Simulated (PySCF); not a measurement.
H₂AlCl₂FO (SMILES O.[F][Al]([Cl])[Cl]), singlet, at a GFN2-xTB geometry (such geometries of metal compounds can be far from the true shape); CASSCF(4,3)/6-31G in PySCF.

PySCF was given this input:
```python
from pyscf import gto, scf, mcscf
import numpy

mol = gto.M(
    atom='''
Al    0.25641555   -0.00623480   -0.02460383
F     1.73776072   -0.77934312   -0.06565176
Cl   -0.16802856    0.99881769    1.69976272
Cl   -0.52108682    0.50191084   -1.84144997
O    -0.72988078   -1.73315134    0.31628197
H    -0.64895841   -2.16110051    1.17548514
H    -0.77028282   -2.39093341   -0.38634190
''',
    basis='6-31g',
    verbose=4,
)

mf = scf.RHF(mol)
mf.kernel()
mc = mcscf.CASSCF(mf, 3, 4)
mc.fix_spin_(ss=0.0)
mc.conv_tol = 1e-5
mc.kernel()
occ = numpy.linalg.eigvalsh(mc.fcisolver.make_rdm1(mc.ci, mc.ncas, mc.nelecas))[::-1]
ss = mc.fcisolver.spin_square(mc.ci, mc.ncas, mc.nelecas)[0]
print('natural occupations', occ.round(4), ' <S^2>', round(ss, 4))
```

Problem. Write the output that PySCF gives for this input, abridged.

Solution. 
```
PySCF version 2.14.0

[INPUT] verbose = 4
[INPUT] num. atoms = 7
[INPUT] num. electrons = 66
[INPUT] charge = 0
[INPUT] spin (= nelec alpha-beta = 2S) = 0
[INPUT] symmetry False subgroup None
[INPUT] Mole.unit = angstrom
[INPUT] Symbol           X                Y                Z      unit          X                Y                Z       unit  Magmom
[INPUT]  1 Al     0.256415550000  -0.006234800000  -0.024603830000 AA    0.484555163580  -0.011782064441  -0.046494500315 Bohr   0.0
[INPUT]  2 F      1.737760720000  -0.779343120000  -0.065651760000 AA    3.283891830827  -1.472745053864  -0.124063845996 Bohr   0.0
[INPUT]  3 Cl    -0.168028560000   0.998817690000   1.699762720000 AA   -0.317527959505   1.887491882471   3.212086017546 Bohr   0.0
[INPUT]  4 Cl    -0.521086820000   0.501910840000  -1.841449970000 AA   -0.984711376921   0.948474026550  -3.479836115389 Bohr   0.0
[INPUT]  5 O     -0.729880780000  -1.733151340000   0.316281970000 AA   -1.379274777784  -3.275181365023   0.597686301438 Bohr   0.0
[INPUT]  6 H     -0.648958410000  -2.161100510000   1.175485140000 AA   -1.226353661133  -4.083888091558   2.221344978096 Bohr   0.0
[INPUT]  7 H     -0.770282820000  -2.390933410000  -0.386341900000 AA   -1.455623568258  -4.518209326972  -0.730080381444 Bohr   0.0

nuclear repulsion = 360.98662617952
number of shells = 35
number of NR pGTOs = 190
number of NR cGTOs = 61
basis = 6-31g
ecp = {}

******** <class 'pyscf.scf.hf.RHF'> ********
method = RHF
initial guess = minao
damping factor = 0
level_shift factor = 0
DIIS = <class 'pyscf.scf.diis.CDIIS'>
diis_start_cycle = 1
diis_space = 8
diis_damp = 0
SCF conv_tol = 1e-09
SCF conv_tol_grad = None
SCF max_cycles = 50
direct_scf = True
direct_scf_tol = 1e-13
Set gradient conv threshold to 3.16228e-05
Initial guess from minao.
init E= -1336.7834599299
  HOMO = -0.457760558414631  LUMO = 0.0198444347972977  gap/eV = 12.99629
cycle= 1 E= -1336.38500435669  delta_E= 0.398  |g|= 0.597  |ddm|= 2.24
  HOMO = -0.445417804598923  LUMO = 0.0836727237108499  gap/eV = 14.39729
cycle= 2 E= -1336.45135896239  delta_E= -0.0664  |g|= 0.327  |ddm|= 0.889
  HOMO = -0.460518198382739  LUMO = 0.086942354405545  gap/eV = 14.89716
cycle= 3 E= -1336.46817684483  delta_E= -0.0168  |g|= 0.0394  |ddm|= 0.227
  HOMO = -0.464741702004143  LUMO = 0.0930443745059879  gap/eV = 15.17813
cycle= 4 E= -1336.46863818138  delta_E= -0.000461  |g|= 0.00907  |ddm|= 0.0562
  HOMO = -0.46227738971794  LUMO = 0.093543883846305  gap/eV = 15.12467
cycle= 5 E= -1336.46866603402  delta_E= -2.79e-05  |g|= 0.00212  |ddm|= 0.0148
  HOMO = -0.462525117754154  LUMO = 0.0933070885829341  gap/eV = 15.12496
cycle= 6 E= -1336.46866811219  delta_E= -2.08e-06  |g|= 0.00081  |ddm|= 0.00376
  HOMO = -0.462587334375953  LUMO = 0.0933515901490325  gap/eV = 15.12787
cycle= 7 E= -1336.46866833655  delta_E= -2.24e-07  |g|= 0.000205  |ddm|= 0.001
  HOMO = -0.462550805829788  LUMO = 0.0933560095656256  gap/eV = 15.12699
cycle= 8 E= -1336.46866835842  delta_E= -2.19e-08  |g|= 3.43e-05  |ddm|= 0.000397
  HOMO = -0.462552019008007  LUMO = 0.0933561656834856  gap/eV = 15.12703
cycle= 9 E= -1336.46866835925  delta_E= -8.24e-10  |g|= 6.11e-06  |ddm|= 9.87e-05
  HOMO = -0.462551687467126  LUMO = 0.0933562334184783  gap/eV = 15.12703
Extra cycle  E= -1336.46866835927  delta_E= -2.64e-11  |g|= 2.59e-06  |ddm|= 1.07e-05
converged SCF energy = -1336.46866835927

******** <class 'pyscf.mcscf.mc1step.CASSCF'> ********
CAS (2e+2e, 3o), ncore = 31, nvir = 27
max_cycle_macro = 50
max_cycle_micro = 4
conv_tol = 1e-05
conv_tol_grad = None
orbital rotation max_stepsize = 0.02
orbital rotation threshold for CI restart = 0.01
augmented hessian ah_max_cycle = 30
augmented hessian ah_conv_tol = 1e-12
augmented hessian ah_linear dependence = 1e-14
augmented hessian ah_level shift = 1e-08
augmented hessian ah_start_tol = 2.5
augmented hessian ah_start_cycle = 3
augmented hessian ah_grad_trust_region = 3
kf_trust_region = 3
kf_interval = 4
ci_response_space = 4
ci_grad_trust_region = 3
with_dep4 0
natorb = False
canonicalization = True
sorting_mo_energy = False
ao2mo_level = 2
internal_rotation = False
******** <class 'pyscf.fci.addons.SpinPenaltyFCISolver'> ********
max. cycles = 50
conv_tol = 1e-08
davidson only = True
linear dependence = 1e-12
level shift = 0.001
max iter space = 12
nroots = 1
pspace_size = 400
spin = None
CASCI E = -1336.46867959162  S^2 = 0.0000000
Set conv_tol_grad to 0.00316228
macro iter   1 (  1 JK    1 micro), CASSCF E = -1336.46867959162  dE =  0.00000000e+00  S^2 = 0.0000000
               |grad[o]|=9.03e-05  |grad[c]|=1.15e-07  |ddm|=    0  |maxRot[o]|=    0
1-step CASSCF converged in   1 macro (  1 JK   1 micro) steps
CASSCF canonicalization
Density matrix diagonal elements [1.99999030e+00 1.99998715e+00 2.25488476e-05]
CASSCF energy = -1336.46867959162
CASCI E = -1336.46867959162  E(CI) = -3.72006059529735  S^2 = 0.0000000
natural occupations [2. 2. 0.]  <S^2> 0.0
```
